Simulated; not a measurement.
Species: Pa XL. Configuration: [Kr] 4d10 4f6 (the NIST ground configuration).

Calculated with a radial shooting solver on a logarithmic mesh with Libxc functionals: Dirac Kohn-Sham, LB94 model potential, spin-unpolarised, spherical densities, finite nucleus; open shells fill j = l - 1/2 first; Fermi nuclear charge, rms radius 5.6995 fm.

Energy parts (eV):
part                   energy
kinetic             880393.13
electron-nucleus  -1772424.49
Hartree             184234.67
(The LB94 potential has no energy functional, so no total or exchange-correlation energy is given.)

Orbitals (lengths in bohr, moments of r in powers of bohr; <r^-3> diverges for s and p1/2):
| orbital | occ. | eigenvalue (eV) | <r^4> | <r> | <1/r> | <r^-3> |
|---|---|---|---|---|---|---|
| 1s1/2 | 2 | -114519.6 | 2.068e-07 | 0.01386 | 120.2 | - |
| 2s1/2 | 2 | -22571.45 | 0.00002816 | 0.05740 | 30.35 | - |
| 2p1/2 | 2 | -21849.92 | 0.00001609 | 0.04648 | 30.37 | - |
| 2p3/2 | 4 | -18196.89 | 0.00002991 | 0.05658 | 22.54 | 34160 |
| 3s1/2 | 2 | -6813.985 | 0.0009844 | 0.1489 | 11.09 | - |
| 3p1/2 | 2 | -6479.968 | 0.0008327 | 0.1398 | 11.02 | - |
| 3p3/2 | 4 | -5634.596 | 0.001295 | 0.1576 | 8.964 | 8515 |
| 3d3/2 | 4 | -5094.221 | 0.0008187 | 0.1360 | 8.860 | 1513 |
| 3d5/2 | 6 | -4921.168 | 0.0009292 | 0.1412 | 8.440 | 1172 |
| 4s1/2 | 2 | -2741.701 | 0.01755 | 0.3144 | 4.945 | - |
| 4p1/2 | 2 | -2591.093 | 0.01741 | 0.3110 | 4.863 | - |
| 4p3/2 | 4 | -2349.110 | 0.02499 | 0.3420 | 4.153 | 2488 |
| 4d3/2 | 4 | -2106.702 | 0.02407 | 0.3330 | 4.019 | 430.5 |
| 4d5/2 | 6 | -2059.284 | 0.02645 | 0.3417 | 3.873 | 326.7 |
| 4f5/2 | 6 | -1754.667 | 0.02115 | 0.3160 | 3.684 | 86.60 |
| 4f7/2 | 0 | -1740.903 | 0.02203 | 0.3199 | 3.631 | 81.58 |

The highest occupied level is 4f5/2 at -1754.7 eV. For comparison, the ionisation energy in NIST's Atomic Spectra Database is 1760 eV (theoretical). In exact Kohn-Sham theory the highest level is minus the ionisation energy, but local and semilocal functionals leave it too shallow, through self-interaction and a potential that decays too fast; potentials with the right tail come closer. The electron density at the nucleus is 5.719e+06 e/bohr^3. Summed over all electrons, <r^2> = 3.437 bohr^2, which gives a Langevin (diamagnetic) susceptibility term of -2.72 x 10^-6 cm^3/mol.

Beside tabulated values, note that spin-unpolarised runs miss the spin-polarisation part of the exchange energy of open shells.

Cost: the calculation behind this took 0.12 s (wall time) on one thread (processor not recorded).
